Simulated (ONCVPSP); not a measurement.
**Ce: excitation energies, all-electron against ONCV**

cerium (Ce), optimised norm-conserving Vanderbilt (ONCV), made with ONCVPSP 4.0.1 (PBE, scalar-relativistic). Core [Kr] 4d10, reference 4f1 5s2 5p6 5d1 6s1.75 6p0.25. Waves: 5s+6s: rc 2.60 bohr, ncon 5, nbas 10, qcut 4.8 1/bohr, 2 projectors; 5p+6p: rc 2.45 bohr, ncon 4, nbas 9, qcut 4.8 1/bohr, 2 projectors; 5d: rc 2.65 bohr, ncon 5, nbas 8, qcut 3.6 1/bohr, 3 projectors, debl 2.8 Ha; 4f: rc 1.90 bohr, ncon 3, nbas 7, qcut 10.8 1/bohr, 2 projectors, debl 2.5 Ha. Local part: polynomial inside 1.55 bohr (lpopt 3, dvloc0 0 Ha). Core correction: polynomial model core, fcfact 0.4.

Energies are relative to the spin-unpolarised reference configuration 4f1 5s2 5p6 5d1 6s1.75 6p0.25; without spin polarisation the order of configurations can differ from experiment. Not all tests gave a result: 1 of 4 tests not solved or not reliable.

| valence configuration | charge | ΔE all-electron (eV) | error AE − PS (meV) |
| --- | --- | --- | --- |
| 4f1 5s2 5p6 5d1 6s2 6p0 | 0 | -0.602 | 0.0 |
| 4f1 5s2 5p6 5d1 6s1 6p0 | +1 | 5.468 | -1.5 |
| 4f1 5s2 5p6 5d1 6s0 6p0 | +2 | 16.549 | -6.4 |

Levels in the configuration 4f1 5s2 5p6 5d1 6s2 6p0:

```csv
level,all-electron (eV),pseudo (eV)
4f,-5.381,-5.378
5s,-40.590,-40.588
5p,-23.225,-23.225
5d,-3.059,-3.060
6s,-3.745,-3.745
```

Note: no bound ghost flagged; GHOST(+) flagged for s at 67.6 eV.

Timing: the ONCVPSP run behind this took 5.2 s of wall time on one thread (processor not recorded).
